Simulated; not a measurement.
Species: neutral chromium. Configuration: [Ar] 3d5 4s1. Calculated with a radial shooting solver on a logarithmic mesh with Libxc functionals: non-relativistic Kohn-Sham, LDA (Slater exchange, Perdew-Wang correlation), spin-polarised, spherical densities, point nucleus; open shells are filled with parallel spins first.

Normalised radial functions P(r) = r R(r), r in bohr:

| r | 2p down | 4s up | 3d up |
|---|---|---|---|
| 0.004802 | 0.0091 | 0.0280 | 0.0000 |
| 0.007338 | 0.0207 | 0.0401 | 0.0000 |
| 0.01112 | 0.0454 | 0.0552 | 0.0001 |
| 0.01686 | 0.0976 | 0.0720 | 0.0004 |
| 0.02556 | 0.2025 | 0.0856 | 0.0013 |
| 0.03906 | 0.4046 | 0.0858 | 0.0042 |
| 0.05921 | 0.7398 | 0.0567 | 0.0126 |
| 0.08975 | 1.2129 | -0.0132 | 0.0354 |
| 0.1361 | 1.6989 | -0.1076 | 0.0910 |
| 0.2079 | 1.9001 | -0.1549 | 0.2099 |
| 0.3152 | 1.5371 | -0.0574 | 0.4060 |
| 0.4777 | 0.7908 | 0.1582 | 0.6428 |
| 0.7242 | 0.2140 | 0.2540 | 0.7991 |
| 1.107 | 0.0220 | 0.0203 | 0.7638 |
| 1.678 | 0.0006 | -0.3734 | 0.5793 |
| 2.543 | 0.0000 | -0.5920 | 0.3579 |
| 3.855 | 0.0000 | -0.4868 | 0.1734 |
| 5.89 | 0.0000 | -0.2136 | 0.0558 |
| 8.929 | 0.0000 | -0.0439 | 0.0099 |
| 13.54 | 0.0000 | -0.0033 | 0.0007 |

2p down: eigenvalue -556.45 eV, 0 radial nodes, <r> = 0.261 bohr, 90 % of the charge inside 0.428 bohr. 4s up: eigenvalue -4.533 eV, 3 radial nodes at r = 0.0842, 0.356, 1.13 bohr, <r> = 3.33 bohr, 90 % of the charge inside 5.08 bohr. 3d up: eigenvalue -3.979 eV, 0 radial nodes, <r> = 1.46 bohr, 90 % of the charge inside 2.67 bohr.

Timing: the calculation behind this took 0.12 s of wall time on one thread (processor not recorded).
